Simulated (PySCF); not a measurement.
C5H8F2SSi.
Numbering: `[F:1][SiH:2]([F:3])[C@@H:4]1[CH2:5][CH2:6][C:7](=[S:8])[CH2:9]1`

Structure used (GFN2-xTB), in Å, numbered top down from 1:
```
atom  x, y, z in Å
F1    -2.2662   -1.8669    1.6876
Si2   -2.0949   -0.9548    0.3860
F3    -3.2913    0.0946    0.5404
C4    -0.4426   -0.0396    0.4710
C5    -0.2269    1.0193   -0.6222
C6     1.2766    1.2921   -0.5654
C7     1.8824   -0.0090   -0.1457
S8     3.4585   -0.3701   -0.1976
C9     0.8006   -0.9297    0.3259
H10   -2.3545   -1.7686   -0.7766
H11   -0.3700    0.4707    1.4403
H12   -0.4894    0.6127   -1.6005
H13   -0.8241    1.9132   -0.4527
H14    1.5069    2.0404    0.1997
H15    1.6988    1.6510   -1.5041
H16    1.0772   -1.4465    1.2448
H17    0.6518   -1.6968   -0.4408
```

NICS is the negative of the GIAO shielding at a point without a nucleus: at the ring centre (0) and 1 Å above and below it (1); zz is the component along the ring normal. Level: GIAO PBE0/pcSseg-1 (PySCF, non-relativistic, gas phase) on the GFN2-xTB geometry, one conformer.

Ring bond lengths (Å), with Mayer bond orders in brackets: C4–C5 1.537 (1.00), C5–C6 1.529 (1.02), C6–C7 1.495 (0.97), C7–C9 1.497 (0.97), C9–C4 1.536 (0.99).

Task: What do the NICS probes read (ppm)?

Result: 
```
          ring                                            type  NICS(0)  NICS(1), two faces  NICS(1)zz, two faces  rms pucker (Å)  centre to ring atoms, mean (Å)
C4–C5–C6–C7–C9  5-membered carbocycle; formal bonds all single      1.6         -3.0 / -2.8           -2.8 / -2.7            0.17                            1.27
```

Task: What can be read from them?

Result: 
- C4–C5–C6–C7–C9: mean NICS(1)zz -2.8 ppm, near zero. C4, C5, C6, C9 have four or more neighbours, so the value isn't read as a sign of a π ring current.

Task: How shielded are the nuclei of the rings and their hydrogens (means over atoms taken as equivalent)?

Result: 
```
atoms                  environment  σ isotropic (ppm)  principal values of the symmetric part, first atom (ppm)
   C4  sp3 carbon bound to silicon              155.0                                       131.3, 160.2, 173.3
   C5              ring CH2 carbon              157.2                                       130.5, 167.7, 173.6
   C6              ring CH2 carbon              130.8                                       114.2, 116.4, 161.8
   C7          thiocarbonyl carbon              -96.5                                     -253.1, -149.0, 112.7
   C9              ring CH2 carbon              134.0                                       115.5, 119.2, 167.2
  H11             methine hydrogen              29.76                                          26.9, 27.8, 34.6
  H12           methylene hydrogen              29.93                                          24.8, 29.6, 35.4
  H13           methylene hydrogen              29.43                                          24.1, 28.4, 35.9
  H14           methylene hydrogen              28.75                                          24.4, 28.1, 33.8
  H15           methylene hydrogen              28.48                                          24.1, 28.4, 32.9
  H16           methylene hydrogen              28.54                                          23.7, 29.0, 32.9
  H17           methylene hydrogen              29.08                                          24.5, 29.4, 33.3
```

The run took 57 s of wall time on an Intel Xeon with one thread, on a shared host, and the process peaked at 1.0 GiB of memory. This is the whole shielding run at PBE0/pcSseg-1, SCF included.
